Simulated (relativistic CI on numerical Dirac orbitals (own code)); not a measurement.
# Electric-dipole transitions in Lr⁸¹⁺

Calculated at this level of theory: Dirac-Coulomb-Breit CI, separate exchange-only KLI orbitals for each configuration, model QED (radiative potential, 1s self-energy scaled to tabulated hydrogen-like ionisation energies), unscaled Slater integrals (own radial code, finite nucleus).

CI space (outside the closed core [Ne]): 3s2.3p6.3d4, 3s2.3p5.3d5, 3s2.3p4.3d6, 3s.3p6.3d5, 3p6.3d6, 3s.3p5.3d6, 3s2.3p6.3d3.4s, 3s2.3p6.3d3.4p, 3s2.3p6.3d3.4d, 3s2.3p5.3d4.4s, 3s2.3p6.3d3.4f, 3s2.3p6.3d2.4s2, 3s2.3p6.3d2.4s.4p, 3s2.3p6.3d2.4s.4d, 3s.3p6.3d4.4s, 3s2.3p6.3d3.5s. Levels of other configurations are missing.

| λ vac (nm) | Lower | Upper | A (s⁻¹) | log gf | S velocity/length |
| --- | --- | --- | --- | --- | --- |
| 1.3827 | 3s2.3p6.3d4 3G_4 [14] | 3s2.3p5.3d5 3G°_3 [129] | 4.23e+12 | -0.07 | 0.86 |
| 1.3850 | 3s2.3p6.3d4 3H_4 [8] | 3s2.3p5.3d5 3G°_3 [121] | 4.09e+12 | -0.08 | 0.84 |
| 1.3895 | 3s2.3p6.3d4 3F_4 [17] | 3s2.3p5.3d5 3D°_3 [135] | 7.14e+12 | 0.16 | 0.82 |
| 1.3899 | 3s2.3p6.3d4 5D_4 [24] | 3s2.3p5.3d5 3G°_3 [171] | 5.68e+12 | 0.06 | 0.86 |
| 1.3899 | 3s2.3p6.3d4 5D_2 [6] | 3s2.3p5.3d5 5P°_1 [116] | 6.91e+12 | -0.22 | 0.88 |
| 1.3906 | 3s2.3p6.3d4 1I_6 [11] | 3s2.3p5.3d5 3G°_5 [124] | 6.36e+12 | 0.31 | 0.77 |
| 1.3917 | 3s2.3p6.3d4 1D_2 [4] | 3s2.3p5.3d5 3D°_1 [68] | 7.19e+12 | -0.20 | 0.84 |
| 1.3941 | 3s2.3p6.3d4 3H_6 [26] | 3s2.3p5.3d5 3G°_5 [174] | 7.30e+12 | 0.37 | 0.79 |
| 1.3948 | 3s2.3p6.3d4 3F_3 [5] | 3s2.3p5.3d5 3D°_2 [69] | 6.67e+12 | -0.01 | 0.82 |
| 1.3967 | 3s2.3p6.3d4 5D_1 [2] | 3s2.3p5.3d5 3D°_1 [60] | 7.25e+12 | -0.20 | 0.94 |
| 1.3967 | 3s2.3p6.3d4 1G_4 [3] | 3s2.3p5.3d5 1G°_4 [65] | 7.09e+12 | 0.27 | 0.94 |
| 1.3974 | 3s2.3p5.3d5 3F°_4 [20] | 3s2.3p4.3d6 3F_4 [144] | 4.46e+12 | 0.07 | 0.94 |
| 1.3998 | 3s2.3p6.3d4 3H_5 [10] | 3s2.3p5.3d5 3G°_4 [119] | 5.64e+12 | 0.17 | 0.81 |
| 1.4012 | 3s2.3p6.3d4 1G_4 [3] | 3s2.3p5.3d5 3F°_3 [63] | 5.11e+12 | 0.02 | 0.83 |
| 1.4037 | 3s2.3p6.3d4 3F_3 [5] | 3s2.3p5.3d5 3F°_3 [67] | 5.39e+12 | 0.05 | 0.94 |
| 1.4050 | 3s2.3p6.3d4 3G_5 [27] | 3s2.3p5.3d5 3F°_4 [172] | 5.15e+12 | 0.14 | 0.83 |
| 1.4075 | 3s2.3p6.3d4 3P_0 [1] | 3s2.3p5.3d5 3D°_1 [23] | 6.44e+12 | -0.24 | 0.94 |
| 1.4111 | 3s2.3p6.3d4 1D_2 [4] | 3s2.3p5.3d5 3D°_2 [66] | 5.80e+12 | -0.06 | 0.97 |
| 1.4121 | 3s2.3p5.3d5 3D°_3 [22] | 3s2.3p4.3d6 3D_3 [146] | 4.91e+12 | 0.01 | 0.95 |
| 1.4253 | 3s2.3p6.3d4 3H_5 [10] | 3s2.3p5.3d5 3H°_5 [111] | 4.94e+12 | 0.22 | 0.94 |
| 1.4263 | 3s2.3p6.3d4 3F_4 [17] | 3s2.3p5.3d5 3F°_4 [131] | 5.10e+12 | 0.15 | 0.94 |
| 1.4282 | 3s2.3p6.3d4 1I_6 [11] | 3s2.3p5.3d5 1I°_6 [113] | 5.39e+12 | 0.33 | 0.94 |
| 1.4459 | 3s2.3p6.3d4 1G_4 [3] | 3s2.3p5.3d5 3G°_5 [56] | 1.48e+12 | -0.29 | 1.04 |
| 1.4506 | 3s2.3p5.3d5 3D°_1 [23] | 3s2.3p4.3d6 3D_2 [149] | 7.60e+12 | 0.08 | 0.96 |
| 1.4548 | 3s2.3p6.3d4 3F_3 [5] | 3s2.3p5.3d5 3G°_4 [59] | 2.17e+12 | -0.21 | 0.98 |
| 1.4586 | 3s2.3p6.3d4 3G_5 [27] | 3s2.3p5.3d5 3G°_5 [166] | 3.39e+12 | 0.07 | 0.89 |
| 1.4643 | 3s2.3p5.3d5 3F°_4 [20] | 3s2.3p4.3d6 3G_5 [140] | 2.84e+12 | 0.00 | 1.05 |
| 1.4655 | 3s2.3p6.3d4 1D_2 [4] | 3s2.3p5.3d5 3G°_3 [55] | 1.73e+12 | -0.41 | 0.96 |
| 1.4703 | 3s2.3p6.3d4 3H_6 [26] | 3s2.3p5.3d5 3H°_6 [162] | 3.28e+12 | 0.14 | 0.91 |
| 1.4917 | 3s2.3p6.3d4 1G_4 [3] | 3s2.3p5.3d5 3G°_5 [51] | 1.04e+12 | -0.42 | 1.02 |

Terms are leading LS components. Brackets give the number of a level in order of energy, since labels repeat. The list gives strong lines, with weight on those to low levels, among the lowest 200 of 2439 levels, so that lines to higher ones, which can be the strongest, are missing. Levels whose partners in the same complex of configurations lie outside the list can be far off, and so can their lines. Rates are taken at the computed energies, electric ones in the length gauge. A velocity-to-length ratio far from 1 marks an uncertain rate.

At this charge energies of transitions that change n are usually good to better than 1 %, and those within a shell (Δn = 0) to a few per cent.

LS names give the leading component of a level, which can be under half, so a name can repeat, a term be missing and a line seem to break the LS rules.

The calculation behind this took 2 s (wall time) on one thread (processor not recorded).
